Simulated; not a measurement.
Isoelectronic series with 75 electrons, each ion in its NIST ground configuration. Method: Dirac Kohn-Sham, PBE, spin-unpolarised, spherical densities, finite nucleus; open shells fill j = l - 1/2 first; Fermi nuclear charge, rms radius of each element as measured or else 0.836 A^(1/3) + 0.57 fm; computed with a radial shooting solver on a logarithmic mesh with Libxc functionals. Total energies (hartree) and orbital eigenvalues (eV):

ion,configuration,E (hartree),5d5/2,5d3/2
Re,[Xe] 4f14 5d5 6s2,-16715.0202,-4.8083,-5.6761
Pt3+,[Xe] 4f14 5d7,-18440.6957,-37.9211,-39.5572
Tl6+,[Xe] 4f14 5d7,-20274.1440,-90.9098,-93.6970
Po9+,[Xe] 4f14 5d7,-22218.2467,-157.1216,-161.3469
Fr12+,[Xe] 4f14 5d7,-24276.7752,-235.1908,-241.1806
Th15+,[Xe] 4f14 5d7,-26454.4487,-324.4720,-332.5942
Cm21+,[Xe] 4f14 5d7,-31189.6221,-535.3360,-549.0082

Estimate the row of Np18+ ([Xe] 4f14 5d7).

Answer. E (hartree) -28757.0433; 5d5/2 -424.5972; 5d3/2 -435.2643.

Cost: 8 timed runs behind this took 0.17 to 0.21 s of wall time each (median 0.2 s), on one thread (processor not recorded).
